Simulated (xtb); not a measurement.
Someone meant to run GFN2-xTB (xtb) on IK, singlet, at a GFN2-xTB geometry (such geometries of metal compounds can be far from the true shape), atoms displaced at random by about 0.06 Å a coordinate.

Here is a job for xtb.
```
$ xtb mol.xyz --gfn 2 --chrg 0 --uhf 0 --ohess --iterations 3 --json

# file mol.xyz
2

K      0.02397740     0.10397676    -2.37652028
I     -0.03165660    -0.08569061     0.80005001
```

Output, abridged:

```
          :  accuracy                    1.0000000          :
          :  -> integral cutoff          0.2500000E+02      :
          :  -> integral neglect         0.1000000E-07      :
          :  -> SCF convergence          0.1000000E-05 Eh   :
          :  -> wf. convergence          0.1000000E-03 e    :
          :  Broyden damping             0.4000000          :
          :  net charge                          0          :
          :  unpaired electrons                  0          :
          ...................................................

 iter      E             dE          RMSdq      gap      omega  full diag
   1     -3.1711535 -0.317115E+01  0.482E+01    0.31       0.0  T
   2     -3.9967749 -0.825621E+00  0.403E+01    8.58       1.0  T
   3     -4.0238353 -0.270604E-01  0.218E+01    5.80       1.0  T

   *** convergence criteria cannot be satisfied within 3 iterations ***

         #    Occupation            Energy/Eh            Energy/eV
      -------------------------------------------------------------
         1        2.0000           -0.7269870             -19.7823
         2        2.0000           -0.4119147             -11.2088
         3        2.0000           -0.4004382             -10.8965
         4        2.0000           -0.4004382             -10.8965 (HOMO)
         5                         -0.1871282              -5.0920 (LUMO)
         6                         -0.0535240              -1.4565
         7                         -0.0535240              -1.4565
         8                          0.0286235               0.7789
ERROR STOP

Error termination. Backtrace:
         9                          0.0343049               0.9335
       ...                                ...                  ...
        13                          0.1972515               5.3675
      -------------------------------------------------------------
                  HL-Gap            0.2133099 Eh            5.8045 eV
             Fermi-level           -0.2937832 Eh           -7.9942 eV

########################################################################
[ERROR] Program stopped due to fatal error
-3- Single point calculation terminated
-2- xtb_calculator_singlepoint: Electronic structure method terminated
-1- scf: Self consistent charge iterator did not converge
########################################################################

abnormal termination of xtb
```

### Question
Why isn't this the intended calculation, and what should change?

### Answer
--iterations 3 is too few SCF cycles. The run doesn't converge: `-1- scf: Self consistent charge iterator did not converge`. Mend: leave the default.
```diff
-$ xtb mol.xyz --gfn 2 --chrg 0 --uhf 0 --ohess --iterations 3 --json
+$ xtb mol.xyz --gfn 2 --chrg 0 --uhf 0 --ohess --json
```
The mended run converges to -4.08480 Eh.
